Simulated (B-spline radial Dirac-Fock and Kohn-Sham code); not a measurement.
Diagram lines of Ds⁸⁺

System: Ds⁸⁺, configuration [Rn] 5f14 6d2 (predicted ground configuration).

The computed values come from a radial B-spline solver: multi-electron Dirac-Fock with separately optimised hole states, Breit and Lamb-shift corrections added in first order. A line energy is the difference of two single-hole energies; the list is a selection of electric-dipole transitions between resolved j subshells. The model has no electron correlation.

| line | energy (keV) | wavelength (Å) |
| --- | --- | --- |
| Kβ2' (K-N3) | 179.762 | 0.068971 |
| Kβ2'' (K-N2) | 179.096 | 0.069228 |
| Kβ1 (K-M3) | 174.634 | 0.070997 |
| Kβ3 (K-M2) | 172.294 | 0.071961 |
| Kα1 (K-L3) | 155.596 | 0.079684 |
| Kα2 (K-L2) | 145.940 | 0.084955 |
| Lγ4 (L1-O3) | 36.385 | 0.34075 |
| Lγ6 (L2-O4) | 35.470 | 0.34955 |
| Lγ3 (L1-N3) | 34.896 | 0.35529 |
| Lγ2 (L1-N2) | 34.230 | 0.36221 |
| Lγ1 (L2-N4) | 34.197 | 0.36256 |
| Lγ5 (L2-N1) | 32.913 | 0.37671 |
| Lβ3 (L1-M3) | 29.768 | 0.41650 |
| Lβ1 (L2-M4) | 29.462 | 0.42083 |
| Lβ4 (L1-M2) | 27.428 | 0.45203 |
| Lη (L2-M1) | 25.849 | 0.47966 |
| Lβ5 (L3-O5) | 25.841 | 0.47979 |
| Lβ7 (L3-O1) | 25.362 | 0.48885 |
| Lβ2 (L3-N5) | 24.651 | 0.50295 |
| Lβ15 (L3-N4) | 24.541 | 0.50521 |
| Lβ6 (L3-N1) | 23.257 | 0.53310 |
| Lα1 (L3-M5) | 20.212 | 0.61342 |
| Lα2 (L3-M4) | 19.806 | 0.62599 |
| Lℓ (L3-M1) | 16.193 | 0.76566 |
| Mγ (M3-N5) | 5.6131 | 2.2089 |
| Mβ (M4-N6) | 5.3382 | 2.3226 |
| Mα1 (M5-N7) | 4.9637 | 2.4978 |
| Mα2 (M5-N6) | 4.9324 | 2.5137 |
| Mζ1 (M5-N3) | 3.9544 | 3.1354 |
| Mζ2 (M4-N2) | 3.6939 | 3.3564 |
